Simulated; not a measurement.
**Cost against result**

Saddle point of CH4BClFN, closed shell (CH₄BClFN ([CH3][NH][B]([F])[Cl]) → CH₃BClN ([CH3][N][B][Cl]) + HF; bonds formed: F2–H5; bonds broken: B1–F2, N3–H5), PBE0-D4/def2-TZVP structure:

```json
{"atom": "B1", "x (Å)": "-0.9156", "y (Å)": "0.6599", "z (Å)": "-0.5503"}
{"atom": "F2", "x (Å)": "-0.4285", "y (Å)": "0.3423", "z (Å)": "-2.3406"}
{"atom": "N3", "x (Å)": "0.0739", "y (Å)": "-0.0510", "z (Å)": "-0.1265"}
{"atom": "C4", "x (Å)": "0.7103", "y (Å)": "-0.5224", "z (Å)": "1.0579"}
{"atom": "H5", "x (Å)": "0.1799", "y (Å)": "-0.1015", "z (Å)": "-1.6415"}
{"atom": "Cl6", "x (Å)": "-2.3038", "y (Å)": "1.6476", "z (Å)": "-0.5343"}
{"atom": "H7", "x (Å)": "1.7455", "y (Å)": "-0.1722", "z (Å)": "1.1015"}
{"atom": "H8", "x (Å)": "0.2002", "y (Å)": "-0.1871", "z (Å)": "1.9653"}
{"atom": "H9", "x (Å)": "0.7380", "y (Å)": "-1.6156", "z (Å)": "1.0683"}
```

Barriers are electronic and count from the start structure reached by relaxing down the imaginary mode.

Basis: as named in each row; cores frozen in the correlated methods. B3LYP uses VWN-RPA correlation. Extrapolation: Hartree–Fock as exp(−7.88 √X), correlation as X^−2.97.

Times are rough, for one single point on 4 threads of a shared host (Arm Neoverse V1).

The estimate by CCSD(T) at an estimated basis limit (MP2 extrapolated from triple and quadruple zeta, plus CCSD(T) − MP2 in triple zeta) is 3.472 eV.

| method | basis | time (s) | barrier (eV) | method less estimate |
| --- | --- | --- | --- | --- |
| HF | STO-3G | under 1 | 5.062 | 1.589 |
| PBE-D4 | STO-3G | under 1 | 3.670 | 0.198 |
| SPW92 | def2-SVP | under 1 | 3.194 | -0.278 |
| B3LYP-D4 | 6-31G | under 1 | 3.492 | 0.020 |
| PBE-D4 | def2-SVP | under 1 | 3.186 | -0.286 |
| PBE0-D4 | def2-SVP | under 1 | 3.446 | -0.026 |
| SPW92 | def2-TZVPP | 1 | 3.133 | -0.339 |
| PBE-D4 | def2-TZVPP | 2 | 3.133 | -0.340 |
| BLYP-D4 | def2-TZVPP | 2 | 3.143 | -0.329 |
| B3LYP-D4 | def2-TZVPP | 2 | 3.370 | -0.102 |
| BHLYP-D4 | def2-TZVPP | 2 | 3.679 | 0.207 |
| PBE0-D4 | def2-TZVPP | 2 | 3.409 | -0.063 |
| CAM-B3LYP-D4 | def2-TZVPP | 2 | 3.469 | -0.004 |
| wB97M-V | def2-SVP | 3 | 3.465 | -0.007 |
| CCSD(T) | def2-SVP | 4 | 3.494 | 0.022 |
| r2SCAN-D4 | def2-TZVPP | 4 | 3.370 | -0.102 |
| r2SCAN0-D4 | def2-TZVPP | 4 | 3.545 | 0.073 |
| RPA on PBE | def2-TZVPP | 4 | 3.413 | -0.059 |
| PBE-QIDH | def2-TZVPP | 4 | 3.541 | 0.069 |
| B2PLYP | def2-TZVPP | 4 | 3.402 | -0.070 |
| wB97X-V | def2-TZVPP | 6 | 3.509 | 0.037 |
| B97M-V | def2-TZVPP | 6 | 3.511 | 0.039 |
| wB97M-V | def2-TZVPP | 7 | 3.431 | -0.041 |
| MP2 | def2-QZVPP | 15 | 3.406 | -0.066 |
| CCSD(T) | def2-TZVPP | 99 | 3.474 | 0.002 |

All methods are single points on the PBE0-D4 structures.

The T1 diagnostic stays at or below 0.014.

Labels in which every atom is bracketed show which atoms are joined, not bond orders.
